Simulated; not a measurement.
Total energies of (HMg-mu-Me)2 (C2H8Mg2) from the program at PBE0-D4/def2-TZVP, gas phase (1 Eh = 27.2114 eV = 2625.5 kJ/mol). The reference geometry is relaxed at PBE0-D4/def2-SVP.

| state | geometry | energy (Eh) |
| --- | --- | --- |
| charge 0 singlet | reference | -480.86969 |
| charge 1 doublet | reference | -480.53617 |
| free Mg atom (singlet) | – | -199.96078 |
| free H atom (doublet) | – | -0.50104 |
| free C atom (triplet) | – | -37.80537 |

**Question.** Work out the vertical ionisation energy to the doublet.

**Answer.** E(charge 1 doublet) − E(charge 0 singlet) = -480.53617 − (-480.86969) = 0.33352 Eh = 9.08 eV. For comparison, −ε of the highest occupied level is 7.23 eV at this level, 1.85 eV less.

**Question.** What is the binding energy per atom against free atoms?

**Answer.** Atoms: 2 × (-199.96078) + 8 × (-0.50104) + 2 × (-37.80537) = -479.54062 Eh. Binding: -479.54062 − (-480.86969) = 1.32907 Eh = 36.17 eV, or 3.01 eV for each of 12 atoms (no zero-point energy, no counterpoise term).

Timing: of two timed runs behind this (PBE0-D4/def2-TZVP single point; inputs of 12 atoms), the shorter took 4.3 s of wall time and the longer 13 s, on 4 threads of Intel Xeon at 2.5 GHz. The hosts were shared, and the program was a development build.
